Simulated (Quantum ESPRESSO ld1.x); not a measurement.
Values are calculated unless marked as measured or tabulated.
How relativity changes the ionisation of the nobelium ion No+ ([Rn] 5f14 7s1) to No2+ ([Rn] 5f14). Spin-unpolarised spherical Kohn-Sham, LDA (Slater exchange, Perdew-Zunger correlation), point nucleus, ld1.x of Quantum ESPRESSO 7.5. A level marked "c x" has the speed of light scaled by that factor.

level           E(No+) (hartree)  E(No2+) (hartree)  IE (eV)   HOMO  <r> HOMO (bohr)
non-rel.             -32783.0419        -32782.6500   10.664     7s            4.061
scalar-rel.           -36574.624         -36574.139   13.209     7s            3.364
Dirac                  -36793.89          -36793.40   13.236  7s1/2            3.366
Dirac, c x 2           -33551.51          -33551.11   11.071  7s1/2            3.923
Dirac, c x 100         -32783.33          -32782.94   10.664  7s1/2            4.061

NIST Atomic Spectra Database: 12.93 eV (theoretical). The relativistic part of the total energy of No+ is -4011 hartree (Dirac), 12 % of the non-relativistic value. Spin polarisation and multiplet splitting of open shells are left out at every level.

Beside tabulated values, note that relativity, absent from the non-relativistic runs, is large for the heavy elements, and spin-unpolarised runs miss the spin-polarisation part of the exchange energy of open shells, and scalar-relativistic runs lack spin-orbit coupling.

Time and hardware: 10 timed runs behind this took 1 to 1.8 s of wall time each (median 1.4 s), on one thread (processor not recorded).
